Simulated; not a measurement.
Results of a calculation; reference values are marked as such.
Dy4+, 62 electrons, occupied as [Xe] 4f8. Level of theory: Dirac Kohn-Sham, PBE, spin-unpolarised, spherical densities, finite nucleus; open shells are shared between the two j in proportion to 2j + 1; Fermi nuclear charge, rms radius 5.2218 fm (a radial shooting solver on a logarithmic mesh with Libxc functionals).

Normalised radial functions P(r) = r R(r) (large component), r in bohr:

r	4f7/2
0.00229	0.0000
0.003472	0.0000
0.005263	0.0000
0.007978	0.0000
0.01209	0.0001
0.01833	0.0003
0.02757	0.0015
0.04179	0.0064
0.06335	0.0245
0.09603	0.0830
0.1456	0.2364
0.2207	0.5380
0.3345	0.9261
0.503	1.1485
0.7625	1.0092
1.156	0.6344
1.752	0.2755
2.656	0.0710
4.026	0.0080

4f7/2: eigenvalue -54.513 eV, 0 radial nodes, <r> = 0.766 bohr, 90 % of the charge inside 1.28 bohr.

The run behind this took 0.19 s of wall time on one thread (processor not recorded).
